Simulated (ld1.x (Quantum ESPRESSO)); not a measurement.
## Building the RRKJ potential for Ni (Z = 28) (PBE, scalar-relativistic).

ld1.x (Quantum ESPRESSO) 7.5 input, shortened:

```
&input
   title='Ni', zed=28., rel=1, dft='PBE', iswitch=3,
   config='[Ar] 3d8 4s2 4p0'
 /
 &inputp
   pseudotype=2, tm=.false., rho0=0.02, lloc=1,
   nlcc=.false.
 /
3
4S  1  0   2.00   0.00  1.70  1.70  0.0
3D  3  2   8.00   0.00  1.10  1.10  0.0
4P  2  1   0.00   0.00  2.50  2.50  0.0
 &test
   configts(1)='3d8 4s2 4p0'
 /
```

Q: Is a potential produced?

A: No. ld1.x (Quantum ESPRESSO) 7.5 stopped with "compute_chi: n is too large": the Bessel-function wave could not be built (negative determinant in compute_phi), and the routine for χ then failed on it.

Cost: the calculation behind this lasted 0.1 s of wall time on one thread (processor not recorded).
